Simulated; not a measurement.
Organic functional molecules: PBE0-D4/def2-SVP single points on relaxed structures, gas phase. Binding counts from free atoms in the multiplicity of their measured ground term, without zero-point energy. Sets without diffuse functions give affinities that are too small. A dash marks a value that wasn't run or was left out as unsound. The structures are stationary points that may keep the symmetry of their start. Remarks come from the PBE and PBE0 runs and from stability tests at other levels; not every state was tested. A HOMO above zero comes from self-interaction error where the affinity is positive; where it is negative, or in multiply charged anions, the electron is unbound and held by the basis. HOMO above LUMO (over both spins), or a gap under 0.08 eV within one spin, warns that the state may not be the lowest or that an electron is smeared out.

```json
{"species": "BTBT (C14H8S2)", "atoms": "24", "state": "singlet", "geometry": "PBE-D4/def2-SVP", "HOMO (eV)": "-5.99", "LUMO (eV)": "-1.48", "gap (eV)": "4.51", "vertical IE (eV)": "7.45", "vertical EA (eV)": "0.16", "vertical triplet (eV)": "2.85", "binding per atom (eV)": "5.55", "point group (within 0.1 Å)": "C2h", "remarks": "HOMO above zero (-1 doublet)"}
{"species": "4CzIPN (C56H32N6)", "atoms": "94", "state": "singlet", "geometry": "PBE-D4/def2-SVP", "HOMO (eV)": "-6.12", "LUMO (eV)": "-2.64", "gap (eV)": "3.48", "vertical IE (eV)": "7.05", "vertical EA (eV)": "1.73", "vertical triplet (eV)": "2.61", "binding per atom (eV)": "5.75", "point group (within 0.1 Å)": "–", "remarks": "HOMO above zero (-1 doublet)"}
{"species": "tetraphenylgermane (C24H20Ge)", "atoms": "45", "state": "singlet", "geometry": "PBE-D4/def2-SVP", "HOMO (eV)": "-7.08", "LUMO (eV)": "-0.66", "gap (eV)": "6.42", "vertical IE (eV)": "–", "vertical EA (eV)": "–", "vertical triplet (eV)": "–", "binding per atom (eV)": "5.28", "point group (within 0.1 Å)": "–", "remarks": "gap within one spin near zero (+1 doublet), HOMO above zero (-1 doublet)"}
{"species": "TIPS-pentacene (C44H54Si2)", "atoms": "100", "state": "singlet", "geometry": "PBE-D4/def2-SVP", "HOMO (eV)": "-5.06", "LUMO (eV)": "-3.02", "gap (eV)": "2.04", "vertical IE (eV)": "6.08", "vertical EA (eV)": "2.10", "vertical triplet (eV)": "0.65", "binding per atom (eV)": "4.86", "point group (within 0.1 Å)": "–", "remarks": "restricted SCF unstable at other levels"}
{"species": "BODIPY (C13H15BF2N2)", "atoms": "33", "state": "singlet", "geometry": "PBE-D4/def2-SVP", "HOMO (eV)": "-5.81", "LUMO (eV)": "-2.64", "gap (eV)": "3.17", "vertical IE (eV)": "–", "vertical EA (eV)": "–", "vertical triplet (eV)": "–", "binding per atom (eV)": "5.05", "point group (within 0.1 Å)": "–", "remarks": "HOMO above zero (-1 doublet)"}
```

The gap (eV) runs from 2.04 (TIPS-pentacene) to 6.42 (tetraphenylgermane). The vertical IE (eV) runs from 6.08 (TIPS-pentacene) to 7.45 (BTBT). The vertical EA (eV) runs from 0.16 (BTBT) to 2.10 (TIPS-pentacene). The vertical triplet (eV) runs from 0.65 (TIPS-pentacene) to 2.85 (BTBT).

Run times: 22 of the runs behind this (inputs of 24 to 100 atoms) took 2.2 to 68 s of wall time each (median 23 s), on 2 to 11 threads of AMD EPYC 7R13 or Arm Neoverse V1, plus one NVIDIA H100 GPU for 16 of the runs. Among them: PBE0-D4/def2-SVP single point (14 runs), 2.2 to 34 s each on 2 to 11 threads, plus one NVIDIA H100 GPU for 10 of the runs; PBE-D4/def2-SVP relaxation (5 runs), 9.5 to 68 s each on 2 to 11 threads, plus one NVIDIA H100 GPU for 4 of the runs. Launch command of the longest: `dft run in.yaml --threads 11 --pin off --events-out ev --progress --plain --max-ram 174080MiB --backend cuda --devices 0, --max-vram 75GiB`. The times give a sense of scale, and aren't a controlled comparison. The hosts and some GPUs were shared, so the times are rough. The program was a development build.
